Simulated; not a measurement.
`FB1[SiH2]CS1` from Hartree–Fock to CCSD(T)

Cartesian coordinates in Å:
```
F 2.448 0.422 1.413
B 1.386 0.168 0.678
Si -0.602 0.462 0.636
C -0.429 -0.504 -1.000
S 1.388 -0.736 -0.882
H -1.134 1.841 0.451
H -1.459 -0.231 1.638
H -0.674 0.052 -1.904
H -0.926 -1.474 -1.030
```

Charge 0, multiplicity 1. All single points use the PBE0-D4/def2-TZVP geometry. Frozen core, restricted reference. CBS rows extrapolate triple and quadruple zeta; past MP2 they add the triple-zeta difference.

```csv
basis,HF (Eh),MP2 corr.
def2-TZVPP,-850.93647,-0.80265
def2-QZVPP,-850.96355,-0.86835
```

Question: Estimate the CCSD correlation energy and the (T) correction in each basis where they were run (hartree).

Answer: 
```
     basis  CCSD corr.       (T)
def2-TZVPP    -0.84581  -0.03626
 CBS(def2)    -0.96017     as TZ
```

Wall times of runs on this molecule (9 atoms): PBE0-D4/def2-TZVPP single point, 2.3 s; CCSD(T)/def2-TZVPP single point, 74 s. They ran on 4 threads of Arm Neoverse V2. The hosts were shared, and the program was a development build.
